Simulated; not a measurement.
All-electron atom: Ra I in [Rn] 7s1 7d1 (not the ground configuration).

Calculated with a radial shooting solver on a logarithmic mesh with Libxc functionals: scalar-relativistic Kohn-Sham, r2SCAN, spin-polarised, spherical densities, finite nucleus; open shells are filled with parallel spins first (spin-orbit coupling, left out, can overturn this in heavy ions); meta-GGA in the generalised Kohn-Sham scheme; Fermi nuclear charge, rms radius 5.7211 fm.

Energy parts (eV):
part                       energy
total                  -679354.02
kinetic                 784605.91
electron-nucleus      -1707597.77
Hartree                 255519.07
exchange-correlation    -11881.24

Orbitals (lengths in bohr, moments of r in powers of bohr; <r^-3> diverges for s and p1/2; r(max) is where P^2 peaks):
| orbital | occ. | eigenvalue (eV) | <r> | r(max) | <r^2> | <r^-3> |
|---|---|---|---|---|---|---|
| 1s up | 1 | -104245.3 | 0.01457 | 0.008783 | 0.0002964 | - |
| 1s down | 1 | -104245.3 | 0.01457 | 0.008783 | 0.0002964 | - |
| 2s up | 1 | -19195.75 | 0.06119 | 0.05164 | 0.004452 | - |
| 2s down | 1 | -19195.75 | 0.06119 | 0.05164 | 0.004452 | - |
| 2p up | 3 | -16178.93 | 0.05640 | 0.04363 | 0.003897 | 39430 |
| 2p down | 3 | -16178.92 | 0.05640 | 0.04363 | 0.003897 | 39430 |
| 3s up | 1 | -4778.027 | 0.1577 | 0.1458 | 0.02849 | - |
| 3s down | 1 | -4778.023 | 0.1577 | 0.1458 | 0.02849 | - |
| 3p up | 3 | -3927.177 | 0.1610 | 0.1475 | 0.03010 | 9420 |
| 3p down | 3 | -3927.174 | 0.1610 | 0.1475 | 0.03010 | 9420 |
| 3d up | 5 | -3134.680 | 0.1463 | 0.1205 | 0.02503 | 1084 |
| 3d down | 5 | -3134.676 | 0.1463 | 0.1205 | 0.02503 | 1084 |
| 4s up | 1 | -1182.998 | 0.3438 | 0.3259 | 0.1333 | - |
| 4s down | 1 | -1182.988 | 0.3438 | 0.3259 | 0.1333 | - |
| 4p up | 3 | -903.5114 | 0.3683 | 0.3460 | 0.1540 | 2411 |
| 4p down | 3 | -903.5007 | 0.3683 | 0.3460 | 0.1540 | 2411 |
| 4d up | 5 | -602.9556 | 0.3841 | 0.3501 | 0.1698 | 250.5 |
| 4d down | 5 | -602.9435 | 0.3841 | 0.3501 | 0.1698 | 250.5 |
| 4f up | 7 | -278.6821 | 0.3878 | 0.3088 | 0.1773 | 54.23 |
| 4f down | 7 | -278.6702 | 0.3878 | 0.3088 | 0.1773 | 54.23 |
| 5s up | 1 | -249.6991 | 0.7337 | 0.6898 | 0.6016 | - |
| 5s down | 1 | -249.6814 | 0.7337 | 0.6898 | 0.6015 | - |
| 5p up | 3 | -166.3809 | 0.8264 | 0.7651 | 0.7668 | 522.0 |
| 5p down | 3 | -166.3587 | 0.8263 | 0.7651 | 0.7666 | 522.1 |
| 5d up | 5 | -74.0423 | 0.9960 | 0.8801 | 1.131 | 42.24 |
| 5d down | 5 | -73.9960 | 0.9957 | 0.8800 | 1.130 | 42.28 |
| 6s up | 1 | -39.1981 | 1.683 | 1.524 | 3.172 | - |
| 6s down | 1 | -39.1473 | 1.685 | 1.525 | 3.177 | - |
| 6p up | 3 | -20.4292 | 2.092 | 1.832 | 4.946 | 74.96 |
| 6p down | 3 | -20.3342 | 2.071 | 1.831 | 4.824 | 75.87 |
| 7s up | 1 | -5.8173 | 4.377 | 3.921 | 21.43 | - |
| 7d up | 1 | -0.6833 | 13.15 | 11.96 | 191.0 | 0.1419 |

The highest occupied level is 7d up at -0.683 eV. Summed over all electrons, <r^2> = 271.1 bohr^2, which gives a Langevin (diamagnetic) susceptibility term of -215 x 10^-6 cm^3/mol. The spin density at the nucleus is 106.7 e/bohr^3 (1s 0.5, 2s 0.2, 3s 0.1, 4s 0.0, 5s 0.2, 6s 2.8, 7s 102.9). Spin moment in Bohr magnetons: 2. The density falls to 0.001 e/bohr^3 at r = 4.80 bohr.

Timing: the run behind this took 0.67 s of wall time on one thread (processor not recorded).
